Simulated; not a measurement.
Two members of one family (Series MgMeX), computed with an electronic-structure code in the gas phase. The two geometries come from different levels. Binding counts from free atoms in the multiplicity of their measured ground term, without zero-point energy. A dash marks a value that wasn't run or was left out as unsound. The structures are stationary points that may keep the symmetry of their start. Remarks come from the PBE and PBE0 runs and from stability tests at other levels; not every state was tested. HOMO above LUMO (over both spins in singlets and doublets, within one spin in higher multiplets; at PBE or PBE0), or a gap under 0.15 eV within one spin, warns that the state may not be the lowest or that an electron is smeared out.

First: MgMe(SeMe) (singlet, charge 0, PBE0-D4/def2-SVP geometry).

Cartesian coordinates in Å:
```
Mg -0.692 -0.673 -0.128
C -2.653 -0.010 0.139
H -2.994 0.617 -0.703
H -2.762 0.591 1.058
H -3.359 -0.856 0.219
Se 1.597 -1.463 -0.446
C 2.560 0.220 -0.082
H 2.263 1.016 -0.778
H 3.626 0.007 -0.233
H 2.414 0.551 0.954
```

| level | HOMO (eV) | LUMO (eV) | gap (eV) | vertical IE (eV) | vertical triplet (eV) | binding per atom (eV) |
| --- | --- | --- | --- | --- | --- | --- |
| revPBE-D4/def2-TZVP | -4.99 | -1.48 | 3.50 | – | – | 3.36 |
| r2SCAN-D4/def2-TZVP | -5.28 | -1.20 | 4.08 | 8.12 | 3.87 | 3.41 |
| PBE0-D4/def2-SVP | -6.04 | -0.78 | 5.26 | – | – | 3.41 |
| PBE0-D4/def2-TZVP | -6.13 | -0.92 | 5.20 | 8.21 | 3.94 | 3.39 |
| HSE06-D4/def2-TZVP | -5.73 | -1.27 | 4.46 | – | – | 3.39 |

Remarks: gap within one spin near zero at PBE or PBE0 (+1 doublet), gap within one spin near zero at PBE or PBE0 (triplet).

Second: MgMeEt (singlet, charge 0, PBE-D4/def2-SVP geometry).

Cartesian coordinates in Å:
```
Mg 0.6488 0.6164 -0.0361
C 2.6692 1.0568 -0.4612
H 2.9305 0.8400 -1.5209
H 3.3686 0.4637 0.1691
H 2.9077 2.1279 -0.2846
C -1.3844 0.1473 0.3841
C -1.7935 -1.3238 0.1827
H -2.0282 0.8072 -0.2429
H -1.6035 0.4592 1.4316
H -2.8668 -1.5138 0.4155
H -1.6391 -1.6648 -0.8639
H -1.2092 -2.0161 0.8267
```

Task: Estimate the same table for the second.

Result: 
```tsv
level	HOMO (eV)	LUMO (eV)	gap (eV)	vertical IE (eV)	vertical triplet (eV)	binding per atom (eV)
revPBE-D4/def2-TZVP	-4.93	-1.14	3.79	–	–	3.57
r2SCAN-D4/def2-TZVP	-5.18	-0.78	4.40	7.84	3.60	3.61
PBE0-D4/def2-SVP	-6.12	-0.40	5.73	–	–	3.63
PBE0-D4/def2-TZVP	-6.12	-0.56	5.56	8.02	3.77	3.60
HSE06-D4/def2-TZVP	-5.73	-0.90	4.83	–	–	3.60
```

Cost: 20 timed runs behind this (inputs of 10 to 12 atoms) took 1.2 to 30 s of wall time each (median 5.1 s), on 4 threads of Arm Neoverse V2 or Intel Xeon at 2.5 GHz. For example: PBE0-D4/def2-SVP single point (2 runs, 10 to 12 atoms), 1.2 to 1.9 s each; revPBE-D4/def2-TZVP single point (2 runs, 10 to 12 atoms), 1.4 to 2.6 s each; PBE0-D4/def2-TZVP single point (6 runs, 10 to 12 atoms), 2.2 to 12 s each; r2SCAN-D4/def2-TZVP single point (6 runs, 10 to 12 atoms), 3 to 16 s each; PBE-D4/def2-SVP relaxation (12 atoms), 11 s; PBE0-D4/def2-SVP relaxation (10 atoms), 30 s. The times give a sense of scale, and aren't a controlled comparison. The hosts were shared, so the times are rough. The program was a development build.
